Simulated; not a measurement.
`CC(C)NB(F)Cl` + `[OH][Cd][OH]` → `CC(C)[O][Cd][OH]` + `NB(F)Cl`  (substitution at a C–N bond)

Program: an electronic-structure code. Geometries: PBE0-D4/def2-TZVP. ΔE: electronic, gas phase. CBS: MP2 limit from def2 TZ/QZ plus the TZ coupled-cluster correction, frozen cores. DFT in def2-TZVPP. B3LYP here is the variant with VWN-RPA as its local correlation; programs differ in this. Elements past krypton have def2 core potentials. For Cd outer-core shells are correlated without core-valence functions, which leaves a few kJ/mol of doubt a bond. Each species was taken in one conformer, which may not be the lowest.

```tsv
level	ΔE (kcal/mol)	difference from CCSD(T)/CBS
PBE-D4	3.4	-1.1
r2SCAN-D4	2.3	-2.2
PBE0-D4	3.8	-0.7
B3LYP-D4	3.1	-1.4
ωB97X-V	3.5	-1.0
ωB97M-V	3.5	-1.0
B2PLYP	3.1	-1.4
PBE	3.0	-1.5
r2SCAN	2.1	-2.4
PBE0	3.4	-1.1
B3LYP	2.7	-1.8
HF/def2-TZVPP	2.0	-2.5
MP2/def2-TZVPP	4.5	0.0
SCS-MP2/def2-TZVPP	4.1	-0.4
CCSD/def2-TZVPP	3.6	-0.9
CCSD(T)/def2-TZVPP	3.5	-1.0
HF/def2-QZVPP	2.3	-2.2
MP2/def2-QZVPP	5.2	0.7
SCS-MP2/def2-QZVPP	4.7	0.2
HF/CBS(def2)	2.3	-2.2
MP2/CBS(def2)	5.5	1.0
CCSD/CBS(def2)	4.6	0.1
CCSD(T)/CBS	4.5	0
```

Largest T1 diagnostic among the species: 0.017.

In def2-TZVPP, CCSD(T) changes the Hartree–Fock value by +1.5 kcal/mol (the triples alone add −0.1 kcal/mol) and MP2 changes it by +2.5 kcal/mol.

CCSD(T)/CBS has its own doubt, a few kJ/mol and more with outer-core shells, so smaller differences from it don't rank the levels.

Wall-clock times of runs on species here (5 to 15 atoms): PBE0-D4/def2-TZVPP single point (4 runs), 0.5 to 3.6 s each on 2 to 4 threads, plus one NVIDIA H100 GPU for 2 of the runs; PBE0-D4/def2-TZVP vibrational analysis (3 runs), 11 s to 2.1 min each on 2 to 4 threads, plus one NVIDIA H100 GPU for one of the runs. They ran on AMD EPYC 7R13 or AMD EPYC 9R45 (where recorded). Some hosts and some GPUs were shared, and the program was a development build.
